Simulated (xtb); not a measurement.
xtb input (GFN-FF):

```bash
xtb mol.xyz --gfnff --opt tight --chrg 1 --uhf 0
```
mol.xyz:
```
4

F     -1.18261059    -0.45587354     0.19349076
S     -0.00851766     0.42106893    -0.24933404
F      1.19770611    -0.43039347     0.15520534
H      0.00042284     1.23930015     0.85107977
```

Output:

```
           -------------------------------------------------
          |                Calculation Setup                |
           -------------------------------------------------

          ==================== Thresholds ====================
          CN  :   150.00000
          rep :   500.00000
          disp:  2500.00000
          HB1 :   250.00000
          HB2 :   450.00000

          Pauling EN used:
          Z : 1  EN :  2.20
          Z : 9  EN :  3.98
          Z :16  EN :  2.58
          electric field strengths (au): 0.000

           -------------------------------------------------
          |           Force Field Initialization            |
           -------------------------------------------------

          distances ...
          ----------------------------------------
          generating topology and atomic info file ...
          pair mat ...
          computing topology distances matrix with Floyd-Warshall algo ...
          making topology EEQ charges ...
          #fragments for EEQ constrain: 1
          ----------------------------------------
          generating topology and atomic info file ...
          pair mat ...
          computing topology distances matrix with Floyd-Warshall algo ...
          making topology EEQ charges ...
          #fragments for EEQ constrain: 1
          rings ...
          # BATM   0
          # H in HB   1

  atom   neighbors  erfCN metchar sp-hybrid imet pi  qest     coordinates
    1  F       1    0.98   0.00         0    0    0   0.113   -2.234810   -0.861476    0.365645
    2  S       3    2.79   0.00         3    0    0   0.522   -0.016096    0.795705   -0.471173
    3  F       1    0.98   0.00         0    0    0   0.113    2.263337   -0.813326    0.293296
    4  H       1    0.97   0.00         0    0    0   0.252    0.000799    2.341938    1.608308

          #atoms :   4
          #bonds :   3
          #angl  :   3
          #tors  :   0
          #nmol  :   1
          #optfrag :   1
           -------------------------------------------------
          |                   G F N - F F                   |
          |          A general generic force-field          |
          |                  Version 1.0.3                  |
           -------------------------------------------------
          Number of HB bonds (bound hydrogen)     0
          Number of HB bonds (unbound hydrogen)   0
          Number of XB bonds                      0

 E+G (total)                   0 d,  0 h,  0 min,  0.000 sec
[...]
   maximum displ.:     0.0004592 α      in ANC's #4, #1, #5, ...

   *** GEOMETRY OPTIMIZATION CONVERGED AFTER 9 ITERATIONS ***

------------------------------------------------------------------------
 total energy gain   :        -0.0171872 Eh      -10.7852 kcal/mol
 total RMSD          :         0.2205267 a0        0.1167 Å
 total power (kW/mol):        -5.0138982 (step)********** (real)
------------------------------------------------------------------------

 ANCopt (total)                0 d,  0 h,  0 min,  0.002 sec
 optimizer setup                ...        0 min,  0.000 sec (  6.680%)
 model hessian                  ...        0 min,  0.000 sec ( 11.627%)
 ANC generation                 ...        0 min,  0.000 sec (  8.838%)
 coordinate transformation      ...        0 min,  0.000 sec (  2.294%)
 single point calculation       ...        0 min,  0.000 sec ( 17.583%)
 optimization log               ...        0 min,  0.000 sec ( 13.935%)
 hessian update                 ...        0 min,  0.000 sec (  3.830%)
 rational function              ...        0 min,  0.000 sec ( 17.152%)

================
 final structure:
================
4
 xtb: 6.7.1 (edcfbbe)
F           -1.10241155134511       -0.43563281872629        0.25315435208403
S           -0.01146194614691        0.47253349216792       -0.39813783777853
F            1.11905231343428       -0.41185318589820        0.21742394755869
H            0.00182188405774        1.14905458245658        0.87800136813581

 Bond Distances (Angstroems)
 ---------------------------
F1-S2=1.5618         S2-F1=1.5618         S2-F3=1.5618         S2-H4=1.4444         F3-S2=1.5618         H4-S2=1.4444
 S  H  Rav=1.4444 sigma=0.0000  Rmin=1.4444  Rmax=1.4444     1
 S  F  Rav=1.5618 sigma=0.0000  Rmin=1.5618  Rmax=1.5618     2

 selected bond angles (degree)
 --------------------
F3-S2-F1= 90.69                H4-S2-F1= 84.86                H4-S2-F3= 84.86

 selected dihedral angles (degree)
 ---------------------------------

           -------------------------------------------------
          |                Final Singlepoint                |
           -------------------------------------------------
         :::::::::::::::::::::::::::::::::::::::::::::::::::::
         ::                     SUMMARY                     ::
         :::::::::::::::::::::::::::::::::::::::::::::::::::::
         :: total energy               1.191348395711 Eh    ::
         :: gradient norm              0.000411426569 Eh/a0 ::
         ::.................................................::
         :: bond energy               -0.302904933025 Eh    ::
         :: angle energy               0.000152375527 Eh    ::
         :: torsion energy             0.000000000000 Eh    ::
         :: repulsion energy           0.014428175476 Eh    ::
         :: electrostat energy         1.480360478112 Eh    ::
         :: dispersion energy         -0.000687700378 Eh    ::
         :: HB energy                  0.000000000000 Eh    ::
         :: XB energy                  0.000000000000 Eh    ::
         :: bonded atm energy          0.000000000000 Eh    ::
         :: external energy            0.000000000000 Eh    ::
         :: add. restraining           0.000000000000 Eh    ::
         :: total charge               1.000000000000 e     ::
         :::::::::::::::::::::::::::::::::::::::::::::::::::::

           -------------------------------------------------
          |                Property Printout                |
           -------------------------------------------------

molecular dipole:
                 x           y           z       tot (Debye)
 q only:       -0.015       1.176      -0.140       3.011
           -------------------------------------------------
          |                Geometry Summary                 |
           -------------------------------------------------

      molecular mass/u    :       71.0695345
   center of mass at/Å    :       -0.0006971       0.0029406      -0.0413819
  moments of inertia/u·Å² :        0.2316088E+02   0.4891660E+02   0.6803454E+02
rotational constants/cm⁻¹ :        0.7278494E+00   0.3446198E+00   0.2477805E+00

 * 3 selected distances

     #   Z          #   Z                                           value/Å
     1   9 F        2  16 S                                       1.5617679 (max)
     2  16 S        3   9 F                                       1.5617679
     2  16 S        4   1 H                                       1.4444338 (min)

 * 2 distinct bonds (by element types)

   Z      Z             #   av. dist./Å        max./Å        min./Å
   1 H   16 S           1     1.4444338     1.4444338     1.4444338
   9 F   16 S           2     1.5617679     1.5617679     1.5617679

optimized geometry written to: xtbopt.xyz

           -------------------------------------------------
          | TOTAL ENERGY                1.191348395711 Eh   |
          | GRADIENT NORM               0.000411426569 Eh/α |
           -------------------------------------------------
########################################################################
[WARNING] Runtime exception occurred
-1- gfnff_setup: Could not read topology file.
########################################################################

------------------------------------------------------------------------
------------------------------------------------------------------------
 total:
Note: The following floating-point exceptions are signalling: IEEE_UNDERFLOW_FLAG IEEE_DENORMAL
normal termination of xtb
 SCF:
 ANC optimizer:
```
